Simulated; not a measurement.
Reactions of F3GeH3Si, SMILES `[F][Ge]([F])([F])[SiH3]`.

Program: an electronic-structure code. Geometries: PBE0-D4/def2-TZVP. ΔE: electronic, gas phase. CCSD(T)/CBS adds triple-zeta CCSD(T) − MP2 to the extrapolated MP2 energy (def2 sets, frozen cores). This one scheme is used for every species. Elements past krypton have def2 core potentials. For Ge, I, Mg, Sb outer-core shells are correlated without core-valence functions, which leaves a few kJ/mol of doubt a bond. Scalar relativity is left out up to krypton. Each species was taken in one conformer, which may not be the lowest.

```csv
reaction,CCSD(T)/CBS(def2) (kJ/mol)
`[F][Ge]([F])([F])[SiH3]` + `[CH3][Mg][OH]` → `[CH3][Mg][O][SiH3]` + `[F][GeH]([F])[F]`,-99
`[F][Ge]([F])([F])[SiH3]` + `N=C=O` → `O=C=N[SiH3]` + `[F][GeH]([F])[F]`,-60
`[F][Ge]([F])([F])[SiH3]` + `[F][SbH][F]` → `[F][Ge]([F])([F])[F]` + `[F][SbH][SiH3]`,17
`[F][Ge]([F])([F])[SiH3]` + `[OH][Al]([Cl])[Cl]` → `[SiH3][O][Al]([Cl])[Cl]` + `[F][GeH]([F])[F]`,?
`[F][Ge]([F])([F])[SiH3]` + `FC1CO1` → `F[C@H]1O[C@H]1[SiH3]` + `[F][GeH]([F])[F]`,?
`[F][Ge]([F])([F])[SiH3]` + CH₃OH → `C[O][Ge]([F])([F])[F]` + SiH₄,?
`[F][Ge]([F])([F])[SiH3]` + H₂O → `[OH][Ge]([F])([F])[F]` + SiH₄,-5
`[F][Ge]([F])([F])[SiH3]` + HI → `[F][Ge]([F])([F])[I]` + SiH₄,-42
`[F][Ge]([F])([F])[SiH3]` + `CSBO` → `CSBO[SiH3]` + `[F][GeH]([F])[F]`,-63
```

Problem. Fill in the missing values. (Estimate.)

Solution. Computed: `[F][Ge]([F])([F])[SiH3]` + `[OH][Al]([Cl])[Cl]` → `[SiH3][O][Al]([Cl])[Cl]` + `[F][GeH]([F])[F]`: -81.5 kJ/mol; `[F][Ge]([F])([F])[SiH3]` + `FC1CO1` → `F[C@H]1O[C@H]1[SiH3]` + `[F][GeH]([F])[F]`: +35.4 kJ/mol; `[F][Ge]([F])([F])[SiH3]` + CH₃OH → `C[O][Ge]([F])([F])[F]` + SiH₄: -9.8 kJ/mol.

Largest T1 diagnostic: 0.018, for `N=C=O`.

Wall times of runs on species here (2 to 12 atoms): PBE0-D4/def2-TZVP relaxation (22 runs), 0.8 s to 2.1 min each on 2 to 4 threads, plus one NVIDIA H100 GPU for 2 of the runs; PBE0-D4/def2-TZVP vibrational analysis (20 runs), 0.8 s to 2.8 min each on 2 to 4 threads, plus one NVIDIA H100 GPU for one of the runs. They ran on various AMD EPYC, Arm Neoverse and Intel Xeon processors (where recorded). Some hosts and some GPUs were shared with other jobs. The program was a development build.
